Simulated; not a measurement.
Relaxation path of Si(Ph)(OMe)3 (intended: SMILES CO[Si](OC)(OC)c1ccccc1) (torsions set: C1-O2-Si3-C8 = 90 deg, O2-Si3-C8-C9 = 0 deg; pre-relaxed with GFN2-xTB). Method: PBE0/def2-SVP, restricted.

SMILES: CO[Si](OC)(OC)c1ccccc1
```xyz
27

C     -1.3310     1.9541     2.1522
O     -1.6664     0.9860     1.1952
Si    -0.8064     0.4817    -0.0838
O     -1.8125    -0.3279    -1.0677
C     -3.0877     0.0521    -1.5176
O     -0.1842     1.8635    -0.7142
C      0.6697     1.9924    -1.8181
C      0.5554    -0.7807     0.2572
C      1.0085    -1.0371     1.5482
C      2.0427    -1.9245     1.7870
C      2.6530    -2.5772     0.7300
C      2.2169    -2.3392    -0.5623
C      1.1814    -1.4513    -0.7914
H     -0.8371     2.8065     1.6855
H     -2.2557     2.2802     2.6299
H     -0.6666     1.5285     2.9077
H     -3.7324     0.2979    -0.6732
H     -3.5067    -0.7912    -2.0673
H     -3.0218     0.9217    -2.1758
H      0.2118     1.5703    -2.7156
H      0.8549     3.0563    -1.9709
H      1.6167     1.4795    -1.6340
H      0.5360    -0.5372     2.3808
H      2.3740    -2.1082     2.7993
H      3.4621    -3.2698     0.9124
H      2.6858    -2.8480    -1.3927
H      0.8397    -1.2782    -1.8011
```
Charge 0, spin multiplicity 1.

Energy above the end point at the optimiser's evaluations (trial steps that it rejected included):

| evaluation | kcal/mol |
|---|---|
| 1 | 3.97 |
| 2 | 1.60 |
| 4 | 1.41 |
| 5 | 0.71 |
| 7 | 0.56 |
| 8 | 0.52 |
| 9 | 0.47 |
| 11 | 0.43 |
| 12 | 0.46 |
| 13 | 0.40 |
| 15 | 0.35 |
| 16 | 0.39 |
| 18 | 0.34 |
| 19 | 0.28 |
| 20 | 0.26 |
| 22 | 0.21 |
| 23 | 0.19 |
| 24 | 0.15 |
| 26 | 0.22 |
| 27 | 0.08 |
| 29 | 0.05 |
| 30 | 0.04 |
| 31 | 0.04 |
| 33 | 0.02 |
| 34 | 0.01 |
| 35 | 0.01 |
| 37 | 0.00 |
| 38 | 0.00 |
| 40 | 0.00 |
| 41 | 0.00 |

Distances along the way (Å):

| evaluation | Si3–C8 | Si3–O4 | O2–Si3 |
|---|---|---|---|
| 1 | 1.89 | 1.62 | 1.62 |
| 9 | 1.86 | 1.65 | 1.65 |
| 17 | 1.86 | 1.65 | 1.65 |
| 25 | 1.86 | 1.65 | 1.65 |
| 33 | 1.85 | 1.66 | 1.65 |
| 41 | 1.85 | 1.66 | 1.65 |

Outcome: the intended bonds are there; minimum (C1). Another start of this set ends 0.54 kcal/mol lower at this level (same bonds; that end against this one: another conformation, C–O–Si–O torsions 42/47/62/73/168/178° against 26/57/59/63/93/175°; C1).
